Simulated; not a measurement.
Relaxations of different proposals for one formula. Isotetrasilane, drawn as [SiH3][SiH]([SiH3])[SiH3]. Multiplicity 1 throughout.

Start A:

```xyz
14

Si     0.0019     2.0938    -0.7564
Si     0.0514     0.1600     0.5399
Si     1.9227    -1.1504     0.0903
Si    -1.9466    -1.0239     0.4212
H      1.2205     2.8994    -0.6579
H     -0.1530     1.7509    -2.1727
H     -1.1078     2.9920    -0.4268
H      0.1893     0.6083     1.9477
H      3.1892    -0.4296     0.2431
H      1.8871    -1.6303    -1.2937
H      2.0234    -2.3419     0.9365
H     -1.9827    -2.2055     1.2861
H     -3.1169    -0.2205     0.7869
H     -2.1786    -1.5024    -0.9442
```
Charge 0, spin multiplicity 1.

Method: PBE0/def2-TZVP, restricted.

```tsv
	start	first stationary point	final structure	point group; torsions Si1-Si2-Si3-H9, Si1-Si2-Si4-H12 (°)	ΔE (kcal/mol)
A	reference geometry (rough xTB geometry)	minimum	same bonds	C3v; 59, -179	0.0
B	flat 2D drawing taken as the geometry	saddle of order 5 (C2v; mode on H; against the end: Si–Si 2.47 against 2.34 Å; shortest H–Si lengths 1.50/1.51/1.52 against 1.49 Å, the others longer; sorted bond angles differing by up to 69°)	same bonds	C3v; 60, 179	0.0
C	torsions set: Si1-Si2-Si3-H9 = 0 deg, Si1-Si2-Si4-H12 = 120 deg	minimum	same bonds	C3v; 60, 61	0.0
D	torsions set: Si1-Si2-Si3-H9 = 120 deg, Si1-Si2-Si4-H12 = 180 deg	minimum	same bonds	C3v; 179, -179	0.0
E	torsions set: Si1-Si2-Si3-H9 = 120 deg, Si1-Si2-Si4-H12 = 60 deg	minimum	same bonds	C3v; 179, 60	0.0
F	torsions set: Si1-Si2-Si3-H9 = 180 deg, Si1-Si2-Si4-H12 = 0 deg	minimum	same bonds	C3v; 179, -59	0.0
G	torsions set: Si1-Si2-Si3-H9 = 120 deg, Si1-Si2-Si4-H12 = -60 deg	minimum	same bonds	C3v; 180, -59	0.0
```

A symmetric start tends to keep its symmetry and may stop on a saddle point; such points were followed down their imaginary modes. ΔE is the electronic energy of the final structure above the lowest one found. Bonds are judged by distance (1.2 times the sum of covalent radii, 1.32 for bridging hydrogen, 1.5 where pieces are held stiffly; atoms across a flat four-ring of two O, N, S or halogen bridges, and doubly bridged s-block atoms, are not joined). A few starts can't show that the lowest structure is among them.
